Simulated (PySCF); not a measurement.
C₄H₁₀N₂Si.
Geometry (PBE0-D3(BJ)/def2-SVP, Å), atoms numbered from 1 in this order:
```
atom  x, y, z in Å
C1    -0.869    0.570    1.280
N2    -0.937   -0.250    0.087
Si3   -1.845   -1.735    0.089
C4     0.012    0.035   -0.954
C5     1.430   -0.541   -0.760
C6     2.181    0.069    0.329
N7     2.769    0.572    1.190
H8    -0.773    1.634    1.005
H9    -0.025    0.326    1.950
H10   -1.799    0.464    1.861
H11   -3.117   -1.504    0.836
H12   -1.155   -2.906    0.729
H13   -2.106   -2.096   -1.338
H14   -0.364   -0.371   -1.908
H15    0.091    1.130   -1.088
H16    1.370   -1.627   -0.576
H17    2.013   -0.407   -1.687
```

Method used: PySCF, TDDFT CAM-B3LYP/def2-SVPD, vertical, gas phase, core orbitals frozen in the response.

Transition dipole moments from the ground state, in atomic units and in the frame of the coordinates above (overall signs are arbitrary), for the states with f of 0.002 or more among the lowest 8:

| state | E (eV) | μx | μy | μz |
| --- | --- | --- | --- | --- |
| S1 | 5.824 | 0.145 | 0.026 | 0.156 |
| S3 | 6.650 | 0.009 | -0.453 | 0.254 |
| S4 | 6.936 | 0.096 | -0.063 | -0.125 |
| S5 | 7.154 | 0.312 | 0.171 | 0.098 |
| S6 | 7.233 | -0.093 | -0.264 | -0.063 |
| S7 | 7.362 | -0.189 | 0.066 | 0.170 |
| S8 | 7.549 | 0.363 | 0.087 | -0.186 |

Task: Work out the oscillator strengths.

Result: f = (2/3) ΔE |μ|² with ΔE in hartree (27.2114 eV).

```json
{"state": "S1", "|μ|² (au)": "0.046", "|μ| (D)": "0.55", "f": "0.007"}
{"state": "S3", "|μ|² (au)": "0.269", "|μ| (D)": "1.32", "f": "0.044"}
{"state": "S4", "|μ|² (au)": "0.029", "|μ| (D)": "0.43", "f": "0.005"}
{"state": "S5", "|μ|² (au)": "0.136", "|μ| (D)": "0.94", "f": "0.024"}
{"state": "S6", "|μ|² (au)": "0.082", "|μ| (D)": "0.73", "f": "0.015"}
{"state": "S7", "|μ|² (au)": "0.069", "|μ| (D)": "0.67", "f": "0.012"}
{"state": "S8", "|μ|² (au)": "0.174", "|μ| (D)": "1.06", "f": "0.032"}
```

Task: What angle do the transition dipoles of S3 and S5 make?

Result: |cos θ| = |μa·μb| / (|μa| |μb|) = 0.26, so θ ≈ 75° (taken between 0 and 90°, since the signs are arbitrary).

Task: What peak molar absorption coefficient would the strongest computed level give as a lone Gaussian band 0.4 eV wide at half height?

Result: ε(max) = 2.175×10⁸ f / FWHM, with the width in cm⁻¹. S3: 2.175×10⁸ × 0.0439 / 3226 ≈ 3000 L mol⁻¹ cm⁻¹.

All these states lie below the vertical ionisation energy of 8.69 eV (ΔSCF).

One conformer stands for the species.

Time and hardware: the TDDFT CAM-B3LYP/def2-SVPD run behind this (17 atoms in its input) took 76 s of wall time on one thread of Arm Neoverse V2, with a peak memory of 1.2 GiB. The host was shared, so the time is rough.
